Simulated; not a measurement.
GaCl2(tBu) (C4H9Cl2Ga), 16 atoms. Hardware: 4 threads of Intel Xeon on a shared host.

Correlated methods freeze 23 core orbitals; core or outer-core shells of Ga are correlated, in sets that lack core-valence functions.

Question: How many basis functions does each of these runs have, and roughly what does it cost? PBE0-D4/def2-SVP, charge 0 singlet, energy, from earlier orbitals; PBE-D4/def2-SVP, charge 0 singlet, energy, from earlier orbitals; PBE-QIDH/def2-TZVPD, charge 0 singlet, energy, from earlier orbitals; PBE0-D4/def2-TZVP, charge 0 singlet, energy and forces, from earlier orbitals; PBE-D4/def2-SVP, charge -1 doublet at the geometry of the charge 0 singlet, energy, from earlier orbitals; PBE-D4/def2-TZVP, charge 0 singlet, energy, from earlier orbitals; PBE-D4/def2-TZVP, charge 0 triplet at the geometry of the charge 0 singlet, energy, from earlier orbitals; PBE-QIDH/def2-TZVP, charge 0 singlet, energy, from earlier orbitals; PBE-D4/def2-TZVPD, charge 0 singlet, energy, from earlier orbitals; MP2/def2-TZVP, charge 0 singlet, energy, from earlier orbitals; r2SCAN-D4/def2-TZVP, charge 0 triplet at the geometry of the charge 0 singlet, energy, from earlier orbitals; PBE0-D4/def2-SVP, charge -1 doublet at the geometry of the charge 0 singlet, energy.

Answer: Other jobs shared the machine, so times can vary by a factor of up to 3. A dash marks memory too small to be measured apart from the calling script's.

| run | functions | fitting or Cholesky vectors | wall time | peak host memory (GiB) |
| --- | --- | --- | --- | --- |
| PBE-D4/def2-SVP, charge 0 singlet, energy, from earlier orbitals | 169 | 1899 | 5.5 s | – |
| PBE-D4/def2-SVP, charge -1 doublet at the geometry of the charge 0 singlet, energy, from earlier orbitals | 169 | 1899 | 8 s | – |
| PBE-D4/def2-TZVP, charge 0 singlet, energy, from earlier orbitals | 300 | 1996 | 8.5 s | 0.57 |
| PBE0-D4/def2-SVP, charge 0 singlet, energy, from earlier orbitals | 169 | 1689 | 9.5 s | – |
| PBE0-D4/def2-SVP, charge -1 doublet at the geometry of the charge 0 singlet, energy | 169 | 1689 | 18 s | 0.92 |
| PBE-D4/def2-TZVPD, charge 0 singlet, energy, from earlier orbitals | 375 | 2091 | 18 s | 0.89 |
| MP2/def2-TZVP, charge 0 singlet, energy, from earlier orbitals | 300 | 1989 | 21 s | 1.1 |
| PBE-D4/def2-TZVP, charge 0 triplet at the geometry of the charge 0 singlet, energy, from earlier orbitals | 300 | 1996 | 23 s | 0.66 |
| PBE0-D4/def2-TZVP, charge 0 singlet, energy and forces, from earlier orbitals | 300 | 2065 | 24 s | 1.4 |
| PBE-QIDH/def2-TZVP, charge 0 singlet, energy, from earlier orbitals | 300 | 1989 | 32 s | 1.1 |
| r2SCAN-D4/def2-TZVP, charge 0 triplet at the geometry of the charge 0 singlet, energy, from earlier orbitals | 300 | 1996 | 38 s | 0.76 |
| PBE-QIDH/def2-TZVPD, charge 0 singlet, energy, from earlier orbitals | 375 | 2505 | 61 s | 2.1 |
